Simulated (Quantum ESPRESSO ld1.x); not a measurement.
The numbers below are computed, except where a source is named.
Problem. These are the eigenvalues of the occupied orbitals of an atom or ion with whole-number occupations (hartree). Level of theory: Dirac Kohn-Sham, LDA (Slater exchange, Perdew-Wang correlation), spin-unpolarised, spherical densities, point nucleus (ld1.x of Quantum ESPRESSO 7.5).

| orbital | eigenvalue |
|---|---|
| 1s1/2 | -4142.51 |
| 2s1/2 | -770.853 |
| 2p1/2 | -743.092 |
| 2p3/2 | -609.918 |
| 3s1/2 | -194.160 |
| 3p1/2 | -181.554 |
| 3p3/2 | -150.963 |
| 3d3/2 | -130.911 |
| 3d5/2 | -124.667 |
| 4s1/2 | -49.4136 |
| 4p1/2 | -43.7615 |
| 4p3/2 | -35.8220 |
| 4d3/2 | -26.7930 |
| 4d5/2 | -25.3290 |
| 4f5/2 | -13.4613 |
| 4f7/2 | -13.0839 |
| 5s1/2 | -11.2611 |
| 5p1/2 | -9.08554 |
| 5p3/2 | -7.22627 |
| 5d3/2 | -4.05111 |
| 5d5/2 | -3.77774 |
| 6s1/2 | -2.16325 |
| 6p1/2 | -1.53613 |
| 6p3/2 | -1.22436 |
| 5f5/2 | -0.57824 |
| 6f5/2 | -0.11655 |

Which element is it, and in what charge state? The configuration may be excited. Open shells, if any, fill j = l - 1/2 first.

Solution. Z = 91, protactinium, charge +1: Pa+ in [Rn] 5f2 6f2. The list shows which subshells hold electrons but not how many an open one holds; the 1s level, -4142.5 hartree, gives Z - s = 91.0 by -(Z - s)^2/2, which with screening and relativity narrows Z to a few neighbours, and the depths of the outer levels then fix element, charge and occupations together.

The run behind this took 2.2 s of wall time on one thread (processor not recorded).
